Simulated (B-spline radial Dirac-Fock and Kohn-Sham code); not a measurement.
## Magnetic form factor of the 4d shell of Bk⁵⁹⁺

System: Bk⁵⁹⁺ in the configuration 1s2 2s2 2p6 3s2 3p6 3d10 4s2 4p6 4d2.

Calculated with a radial finite-basis atomic code, using Dirac-Fock densities. ⟨j_K⟩ is the integral of the 4d radial density with the spherical Bessel function j_K(4πsr), s = sin θ/λ.

```csv
s (Å⁻¹),⟨j0⟩,⟨j2⟩,⟨j4⟩
0,1.0000,0.0000,0.0000
0.05,0.9983,0.0007,0.0000
0.1,0.9933,0.0027,0.0000
0.15,0.9849,0.0060,0.0000
0.2,0.9733,0.0106,0.0000
0.25,0.9586,0.0164,0.0001
0.3,0.9408,0.0234,0.0002
0.35,0.9202,0.0314,0.0004
0.4,0.8970,0.0404,0.0006
0.45,0.8712,0.0502,0.0010
0.5,0.8431,0.0608,0.0014
0.6,0.7812,0.0835,0.0029
0.7,0.7130,0.1077,0.0051
0.8,0.6407,0.1320,0.0083
0.9,0.5664,0.1556,0.0125
1,0.4920,0.1774,0.0179
1.1,0.4194,0.1965,0.0244
1.2,0.3502,0.2123,0.0320
1.4,0.2270,0.2322,0.0498
1.6,0.1297,0.2353,0.0698
```

Radial moments of the shell: ⟨r²⟩ = 0.09158, ⟨r⁴⟩ = 0.01220, ⟨r⁶⟩ = 0.002113 in powers of bohr.
